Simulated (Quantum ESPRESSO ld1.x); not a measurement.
Results of a calculation; reference values are marked as such.
Lr63+, 40 electrons, occupied as [Kr] 4d4.

Code: ld1.x of Quantum ESPRESSO 7.5. Model: scalar-relativistic Kohn-Sham, LDA (Slater exchange, Perdew-Wang correlation), spin-polarised, spherical densities, point nucleus; open shells are filled with parallel spins first.

Energy parts (hartree):
part                      energy
total                 -34237.917
kinetic                43677.879
electron-nucleus      -83472.637
Hartree                 5964.437
exchange-correlation    -407.596

Orbitals (lengths in bohr, moments of r in powers of bohr; r(90%) holds 90 % of the orbital's charge):
| orbital | occ. | eigenvalue (hartree) | r(90%) | <r^2> |
|---|---|---|---|---|
| 1s up | 1 | -5806.23 | 0.0214 | 0.0001857 |
| 1s down | 1 | -5806.22 | 0.0214 | 0.0001857 |
| 2s up | 1 | -1246.85 | 0.0751 | 0.002731 |
| 2s down | 1 | -1246.60 | 0.0751 | 0.002731 |
| 2p up | 3 | -1013.24 | 0.0760 | 0.002637 |
| 2p down | 3 | -1013.01 | 0.0760 | 0.002636 |
| 3s up | 1 | -423.115 | 0.180 | 0.01726 |
| 3s down | 1 | -422.937 | 0.180 | 0.01725 |
| 3p up | 3 | -359.324 | 0.193 | 0.01939 |
| 3p down | 3 | -359.130 | 0.193 | 0.01937 |
| 3d up | 5 | -315.577 | 0.181 | 0.01616 |
| 3d down | 5 | -315.333 | 0.181 | 0.01615 |
| 4s up | 1 | -197.569 | 0.350 | 0.06865 |
| 4s down | 1 | -196.965 | 0.350 | 0.06865 |
| 4p up | 3 | -174.407 | 0.377 | 0.07897 |
| 4p down | 3 | -173.813 | 0.377 | 0.07904 |
| 4d up | 4 | -157.043 | 0.382 | 0.07877 |
| 4d down | 0 | -156.444 | 0.382 | 0.07886 |
| 5s up | 0 | -113.461 | 0.585 | 0.1987 |
| 5s down | 0 | -113.142 | 0.586 | 0.1994 |
| 5p up | 0 | -102.899 | 0.626 | 0.2265 |
| 5p down | 0 | -102.616 | 0.627 | 0.2274 |

The highest occupied level is 4d up at -4273.4 eV. Spin moment in Bohr magnetons: 4. The density falls to 0.001 e/bohr^3 at r = 0.74 bohr.

Run time: the run behind this took 1.5 s (wall time) on one thread (processor not recorded).
